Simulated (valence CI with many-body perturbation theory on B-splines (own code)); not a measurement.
## A CI+MBPT run for Fl⁴³⁺

Computed by relativistic CI+MBPT: three valence electrons over a frozen Dirac-Fock core [Xe] 4f14, a basis of 6 s, 6 p, 5 d, 5 f, 1 g functions for each j, with the one-electron correlation potential Σ1 (screened to all orders), the two-electron term Σ2, the three-electron term Σ3, Breit, model QED; selected single and double excitations, second order for the rest, scaled by the run's own slope (own B-spline code, finite nucleus).

Command, and the settings that its task file holds:

```sh
python run_cv.py task.json out
```

```
atom Fl  Z=114  mass_number=290  rms_radius_fm=6.1036
core [Xe] 4f14
valence 5d3
avg = 1
basis = S
breit = 1
cap = 10000
capref = 1200
cscale = 1
de = 0.0
dress = 0
eps = 2e-08
extrap = 1
h = 0.27
hh = 0
l2 = 3
lcore = 6
maxit = 60
n2 = 5
natural = 1
nlev = 21
nno = [3, 3, 3, 3, 1]
nroot = 26
nsp = [3, 3, 2, 2, 0]
pt2 = 1
qed = 1
rpa = 1
s1 = 1
s2 = 1
s3 = 1
screen = 1
tol = 2e-05
whole = 1
```

It took 48 s on 1 thread of Arm Neoverse V2, on a shared host.

Log. The first blocks belong to the next ion, which gives the ionisation energy. Fields: 2J, parity (1 odd), roots, reference size, generating configurations, candidates as configurations/state functions, variational space P, stored matrix elements, Davidson steps; e2 is the range of second-order energies in hartree. The first line gives the box (bohr), its intervals, the orbitals and the steps of their self-consistent field. Window is the range of levels sought, series limit the energy at which the first omitted orbital would enter, core excitation an estimate of the first excitation out of the core, left out the lowest levels not solved, and shifts from estimates the range by which levels moved from their first estimate, all in cm⁻¹.

```
rmax 4.3 intervals 58 orbitals 40 references ['5d3', '5d2 5f', '5d2 6s', '5d2 6p', '5d 5f2'] scf 3 t 1.3
2J=4 par=0 roots 2 ref 42 generators 2 cand 293/293 P 276/276 nnz 0 it 0
2J=4 par=0 roots 2 ref 42 generators 4 cand 59/59 P 325/325 nnz 0 it 0
   second order: generators 9 cand 10/10 e2 -0.00000 -0.00000
2J=0 par=0 roots 2 ref 17 generators 3 cand 108/108 P 123/123 nnz 0 it 0
2J=0 par=0 roots 2 ref 17 generators 4 cand 2/2 P 124/124 nnz 0 it 0
   second order: generators 8 cand 1/1 e2 -0.00000 -0.00000
reference levels 374, estimated 19, window 1113100 1/cm; series limit 4051526, core excitation 1391375
2J=3 par=0 roots 5 ref 38 generators 6 cand 625/1440 P 634/1588 nnz 0 it 4
2J=3 par=0 roots 5 ref 38 generators 11 cand 1063/2446 P 793/1986 nnz 0 it 4
   second order: generators 19 cand 1462/3124 e2 -0.00001 -0.00000
2J=5 par=0 roots 5 ref 44 generators 4 cand 684/1853 P 639/1843 nnz 0 it 4
2J=5 par=0 roots 5 ref 44 generators 8 cand 866/2459 P 784/2261 nnz 0 it 4
   second order: generators 16 cand 1343/3656 e2 -0.00001 -0.00000
2J=9 par=0 roots 3 ref 31 generators 3 cand 267/577 P 504/1302 nnz 0 it 3
2J=9 par=0 roots 3 ref 31 generators 7 cand 813/2125 P 586/1509 nnz 0 it 4
   second order: generators 13 cand 1395/3834 e2 -0.00000 -0.00000
2J=7 par=0 roots 3 ref 38 generators 2 cand 348/882 P 574/1607 nnz 0 it 3
2J=7 par=0 roots 3 ref 38 generators 6 cand 882/2562 P 708/1959 nnz 0 it 5
   second order: generators 11 cand 1412/4124 e2 -0.00001 -0.00000
2J=1 par=0 roots 2 ref 21 generators 2 cand 311/492 P 541/854 nnz 0 it 0
2J=1 par=0 roots 2 ref 21 generators 6 cand 729/1161 P 690/1105 nnz 0 it 0
   second order: generators 11 cand 1175/1757 e2 -0.00000 -0.00000
2J=11 par=0 roots 1 ref 19 generators 1 cand 235/452 P 339/736 nnz 0 it 0
2J=11 par=0 roots 1 ref 19 generators 2 cand 713/1652 P 400/879 nnz 0 it 0
   second order: generators 6 cand 1274/3131 e2 -0.00000 -0.00000
left out: unestimated 2076586, estimated none, shifts from estimates -14 to 1
operators 5.2
```

The Davidson iterations converged.

The last digits are not significant, and no measured levels were compared; by estimate large intervals hold to a few tenths of a per cent, small ones and those within an open d or f shell to about a per cent. The list stops below the first excitations out of the core. Only levels of the ground parity were solved; by the run's estimate the other parity begins above the list, which can be wrong where configurations are misplaced. The start configuration was taken from a lighter ion of the sequence.

```yaml
Valence_energy: -188.6503 hartree
Ionisation_energy: 1663 eV
Reference_configurations_for_the_orbitals: 5d3, 5d2 5f, 5d2 6s, 5d2 6p, 5d 5f2
Radial_orbitals: 40
Box_radius: 4.283 bohr
Largest_variational_space: 2261
Lowest_levels: (5d3/2^3) J=3/2 0.000, (5d3/2^2 5d5/2) J=5/2 [a] 42.314, (5d3/2^2 5d5/2) J=3/2 44.096, (5d3/2^2 5d5/2) J=9/2 45.873, (5d3/2^2 5d5/2) J=7/2 46.048, (5d3/2^2 5d5/2) J=1/2 46.076, (5d3/2^2 5d5/2) J=5/2 [b] 54.244, (5d3/2 5d5/2^2) J=7/2 [a] 87.725, (5d3/2 5d5/2^2) J=9/2 89.589, (5d3/2 5d5/2^2) J=3/2 [a] 91.083, (5d3/2 5d5/2^2) J=5/2 [a] 92.054, (5d3/2 5d5/2^2) J=1/2 92.115, (5d3/2 5d5/2^2) J=11/2 92.735, (5d3/2 5d5/2^2) J=7/2 [b] 95.572 eV
```

Levels are named by their leading jj configuration (3d3/2^4 stands for four electrons in 3d with j = 3/2), which in mixed levels can hold well under half, so a name can repeat and another be missing. Letters in brackets count levels of one name in rising energy.
